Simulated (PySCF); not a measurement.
## [Eu(Cp)Br2]− at several levels of theory

Computed with PySCF 2.14.0 (density fitting, no spin-orbit coupling) at the geometry relaxed with PBE0:

```xyz
13
[Eu(Cp)Br2]− (singlet in the valence; each metal's 4f electrons, 7 of them, lie in its core potential, out of spins and levels)
Eu   -0.0010   -0.0045    0.2409
C     1.1644    0.3111    2.8642
C     0.0631    1.2015    2.8615
C    -1.1255    0.4307    2.8645
C    -0.7588   -0.9350    2.8642
C     0.6571   -1.0089    2.8637
H     2.2192    0.5915    2.8663
H     0.1209    2.2922    2.8877
H    -2.1456    0.8189    2.8684
H    -1.4496   -1.7807    2.8800
H     1.2558   -1.9222    2.8817
Br    2.4448    0.0022   -1.3224
Br   -2.4448    0.0031   -1.3251
```

| level | basis | state | HOMO (eV) | gap (eV) | charge on Eu1 (e) | population of f-type functions on Eu1 (polarisation alone where 4f lies in the core) | dipole about the centre of mass (D) | largest force component (eV/Å) |
| --- | --- | --- | --- | --- | --- | --- | --- | --- |
| PBE0 | Eu lcecp-0-SVP with ECP53, C def2-SVP, H def2-SVP, Br def2-SVP | singlet | – | – | 0.58 | 0.02 | 2.14 | 0.01 |
| HF | the same | singlet | – | – | 0.89 | 0.02 | 2.42 | 0.42 |
| CAM-B3LYP | the same | singlet | – | – | 0.52 | 0.02 | 2.10 | 0.08 |

In the lcecp rows the 4f levels are missing from HOMO and gap, and the state counts the valence alone.

Charges are Mulliken's, which hang on the basis. The relaxation used the grid (50, 194), these runs (75, 302) or, all-electron (x2c bases, spin-free X2C Hamiltonian), (99, 590).

Question: What does PBE0 with Eu lcecp-0-TZVP with ECP53, C def2-TZVP, H def2-TZVP, Br def2-TZVP give here?

Answer: state singlet, charge on Eu1 (e) 1.10, population of f-type functions on Eu1 (polarisation alone where 4f lies in the core) 0.03, dipole about the centre of mass (D) 2.25, largest force component (eV/Å) 0.33. Time: 2.1 min on 4 threads of Intel(R) Xeon(R) Processor @ 2.50GHz (Skylake/Cascade Lake) (shared host), from free ions and atoms.

No frequency check is given that shows the relaxed geometry to be a minimum. An lcecp potential fixes the number of 4f electrons, so in runs with it no electron can move into or out of that shell.
